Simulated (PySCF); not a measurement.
# Assigning NMR signals

Bonds (- single, = double, # triple, : aromatic): C1-O2, O2-Si3, Si3-O4, O4-Si5, Si3-Si6, Si6-C7, Si6-P8. C1 carries H9, H10, H11; Si3 carries H12; Si5 carries H13, H14, H15; Si6 carries H16; C7 carries H17, H18, H19; P8 carries H20, H21. Stereochemistry as in CO[Si@@H](O[SiH3])[Si@@H](C)P.

In vacuum, fast rotation and ring inversion assumed for equivalent nuclei, relativity neglected, one computed conformer. Coordinates at the GFN2-xTB level; NMR shieldings at PBE0/pcSseg-1/GIAO; PySCF 2.14.

Chemical shifts δ = σref − σ; ¹³C (σ = 186.93 ppm), ¹H (σ = 31.72 ppm) against TMS, all at this level.

Question: Assign these signals to the numbered atoms. ¹³C{¹H} NMR (computed): δ 52.1, -1.5.

Answer: 
52.1 → C1, methyl carbon bonded to O: deshielded by the electronegative neighbour
-1.5 → C7, methyl carbon bonded to Si: an electropositive neighbour leaves it electron-rich and shielded

Question: Assign these signals to the numbered atoms. ¹H NMR (300 MHz, computed): δ 5.41 (m, 1H), 5.20 (s, 3H), 4.37 (m, 1H), 3.93 (s, 3H), 0.93 (m, 2H), 0.25 (m, 3H).

Answer: 
5.41 → H12, hydrogen on a silicon bonded to 2 O, Si
5.20 → H13/H14/H15, hydrogen on a silicon bonded to O
4.37 → H16, hydrogen on a silicon bonded to C, P, Si
3.93 → H9/H10/H11, hydrogen on a methyl carbon bonded to O: its carbon carries O, an electronegative neighbour
0.93 → H20/H21, hydrogen on a phosphorus bonded to Si
0.25 → H17/H18/H19, hydrogen on a methyl carbon bonded to Si: an electropositive neighbour shields it, as in TMS itself

Splittings by ³¹P in the carbon and heteronuclear signals aren't shown, as no couplings were computed. Shifts are as computed. Against solution values, carbons near 30 ppm lie about +3 ppm off and those near 130 ppm about +5 ppm. Of 1211 compounds with measured shifts, 218 miss one by over three times the rms of a fit or turn the order of signals round; such compounds aren't used in these exercises. Multiplicities follow the n + 1 count of equivalent neighbours, as no J values were calculated; m marks all less simple cases, F and P coupling included.

The PBE0/pcSseg-1 NMR shielding run behind this (21 atoms in its input) took 80 s on one thread of Intel Xeon at 2.7 GHz, with a peak memory of 1.1 GiB. The host was shared with other jobs.
